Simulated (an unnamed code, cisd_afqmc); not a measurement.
Species: C2H3Br, charge 0, singlet. C2H3Br (SMILES C=CBr).
B3LYP-D3(BJ)/def2-TZVP minimum from the unnamed code:
```xyz
6

C     -2.0882     0.4087     0.1306
C     -0.8465     0.8536     0.1001
Br     0.6690    -0.2840    -0.0523
H     -2.3317    -0.6429     0.0705
H     -2.9049     1.1146     0.2190
H     -0.5706     1.8959     0.1579
```
Charge 0, spin multiplicity 1.

Atomisation energy term by term, kcal/mol (programs: unnamed code, cisd_afqmc). Open shells are spin-unrestricted; no spin-orbit coupling. Cores are frozen in correlated methods (noble-gas shells, and filled d and f shells in the p block). No relativity. AFQMC/CISD: phaseless, guided by CISD from CCSD amplitudes; bars are statistical, one sigma. Outlying blocks are dropped, and bars are widened where a walk drifts. Over all cases where full CI ran beside it in this data, AFQMC minus full CI had a median of +0.1 mEh and passed +0.4 mEh in a tenth of the cases. CBS(X,Y): correlation extrapolated as X^-3, Hartree-Fock from the larger set (Q,5: extrapolated as (X+1)exp(-9√X)). A bracket is a step between two methods taken in the basis named. For partners of very few electrons the exact lower level stands in for a higher one. Spin-orbit terms, left out, reach several kcal/mol for Br and I, and more for heavier atoms.

| term | basis | kcal/mol |
|---|---|---|
| Hartree-Fock | CBS(cc-pVQZ,cc-pV5Z) | 387.46 |
| CCSD correlation | CBS(cc-pVQZ,cc-pV5Z) | 131.34 |
| (T) | CBS(cc-pVQZ,cc-pV5Z) | 10.50 |
| CCSDT(Q) - CCSD(T) | cc-pVDZ | 0.48 |
| minus zero-point energy | B3LYP-D3(BJ)/def2-TZVP, harmonic | -26.36 |
| sum: D0 |  | 503.4 |

The step beyond CCSD(T) by other levels: AFQMC/CISD in cc-pVDZ 0.06 ± 0.28; AFQMC/CISD in cc-pVTZ 0.00 ± 0.26 kcal/mol.
